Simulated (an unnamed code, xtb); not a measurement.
## Isomers of C3H5ClOSi in order of energy

4 gas-phase structures of C3H5ClOSi, from a drawn sample of its isomers (lower ones may exist). Each was relaxed with GFN2-xTB; where two conformers were screened, the lower at r2SCAN-D4/def2-SVP is listed:

A. `O[Si@@H]1CC=C1Cl`, a singlet
B. `Cl/C=C1/C[SiH2]O1`, a singlet
C. `C=C(C=O)[SiH2]Cl`, a singlet
D. `Cl[C@@H]1C=CO[SiH2]1`, a singlet

Problem. Make a reasoned guess at their ranking by r2SCAN-D4/def2-SVP single-point energy.

Solution. Calculated order at r2SCAN-D4/def2-SVP: C (0.000), A (0.436), D (0.454), B (1.033) eV. Less than 1 kcal/mol parts A and D, so the order within that pair means little.

Energies above the lowest of each column, in eV; the last columns are at PBE-D3(BJ)/def2-SVP geometries and were run for some of them only (a dash: not run or not comparable):

```json
{"structure": "C", "GFN2-xTB": "0.839", "HF/STO-3G": "0.446", "r2SCAN-D4/def2-SVP": "0.000", "PBE-D3(BJ)/def2-SVP": "0.000", "CCSD(T)/def2-SVP + ΔMP2/def2-TZVPP": "0.000"}
{"structure": "A", "GFN2-xTB": "0.878", "HF/STO-3G": "1.136", "r2SCAN-D4/def2-SVP": "0.436", "PBE-D3(BJ)/def2-SVP": "0.356", "CCSD(T)/def2-SVP + ΔMP2/def2-TZVPP": "0.079"}
{"structure": "D", "GFN2-xTB": "0.000", "HF/STO-3G": "0.000", "r2SCAN-D4/def2-SVP": "0.454", "PBE-D3(BJ)/def2-SVP": "0.365", "CCSD(T)/def2-SVP + ΔMP2/def2-TZVPP": "0.289"}
{"structure": "B", "GFN2-xTB": "0.581", "HF/STO-3G": "0.889", "r2SCAN-D4/def2-SVP": "1.033", "PBE-D3(BJ)/def2-SVP": "–", "CCSD(T)/def2-SVP + ΔMP2/def2-TZVPP": "–"}
```

CCSD(T)/def2-SVP + ΔMP2/def2-TZVPP puts C lowest of those it was run on; GFN2-xTB picks D, HF/STO-3G picks D. Flexible structures stand in one conformer each, not always the lowest. Frequencies (GFN2-xTB) were run for A, C, D alone. The ΔMP2 step shifts differences by up to 0.444 eV, which makes them less sure. ΔMP2 is the change of the MP2 energy from the smaller to the larger basis.

Over these structures GFN2-xTB departs from r2SCAN-D4/def2-SVP by 0.547 eV on average once a common shift is removed. The r2SCAN-D4/def2-SVP energy: about 2 s on a shared host (unnamed code).

Hardware used for the timed runs behind this: 2 threads of Intel Xeon at 2.7 GHz. The machines were shared, and the unnamed code was a development build.
